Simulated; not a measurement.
Values are calculated unless marked as measured or tabulated.
All-electron atom: neutral rutherfordium in [Rn] 5f14 6d2 7s2 (the NIST ground configuration). Level of theory: scalar-relativistic Kohn-Sham, r2SCAN, spin-unpolarised, spherical densities, finite nucleus; meta-GGA in the generalised Kohn-Sham scheme; Fermi nuclear charge, rms radius 5.95 fm (estimated from 0.836 A^(1/3) + 0.57 fm); hard spherical wall at 2.5 bohr (a radial shooting solver on a logarithmic mesh with Libxc functionals).

Normalised radial functions P(r) = r R(r), r in bohr:

```
   r/bohr * 5p, o 7s, + 7p (the largest magnitude, 1.57, reaches the edge; | marks zero, & curves that meet)
 0.001251                             & o
 0.001433                             & o
 0.001642                             & o
 0.001881                             & o
 0.002156                             +*o
  0.00247                             +*o
 0.002829                             +*o
 0.003242                             +*o
 0.003714                             |&o
 0.004221                             |&o
 0.004836                             |+&
  0.00554                             |+&
 0.006347                             |+o*
 0.007272                             |+o*
 0.008332                             |o+ *
 0.009545                             |o+ *
  0.01094                             o +  *
  0.01253                             o  +  *
  0.01435                            o|  +  *
  0.01645                           o |  +   *
  0.01884                           o |   +   *
  0.02159                          o  |   +   *
  0.02473                          o  |   +   *
  0.02833                          o  |   +   *
  0.03246                          o  |  +   *
  0.03719                          o  |  +  *
  0.04261                           o | + *
  0.04882                            o+*
  0.05593                           *+|o
  0.06407                       *  +  |  o
  0.07341                    *    +   |   o
   0.0841                  *     +    |    o
  0.09636                  *     +    |    o
   0.1104                    *    +   |  o
   0.1265                       *   + |o
   0.1449                           o &
    0.166                        o    |   +  *
   0.1902                       o     |     +     *
   0.2179                       o     |      +        *
   0.2496                         o   |      +       *
    0.286                             o   +     *
   0.3251                            +| * o
   0.3724                     * +     |       o
   0.4267            *       +        |        o
   0.4888     *             +         |      o
   0.5601  *                  +       | o
   0.6417   *                     o + |
   0.7351        *          o         |    +
   0.8422              * o            |           +
   0.9649                o  *         |              +
    1.105                     o *     |             +
    1.267                          *  o       +
    1.451                            &|        o
    1.662                 +          *|               o
    1.905           +                 *                  o
    2.182               +             *            o
      2.5                             &
```

5p: eigenvalue -305.51 eV, 3 radial nodes at r = 0.0506, 0.144, 0.336 bohr, <r> = 0.602 bohr, 90 % of the charge inside 0.854 bohr. 7s: eigenvalue 67.407 eV, 6 radial nodes at r = 0.0121, 0.0514, 0.133, 0.287, 0.591, 1.27 bohr, <r> = 1.57 bohr, 90 % of the charge inside 2.13 bohr. 7p (empty): eigenvalue 108.12 eV, 5 radial nodes at r = 0.0503, 0.142, 0.318, 0.672, 1.43 bohr, <r> = 1.53 bohr, 90 % of the charge inside 2.16 bohr.

The run behind this needed 0.18 s on one thread (processor not recorded).
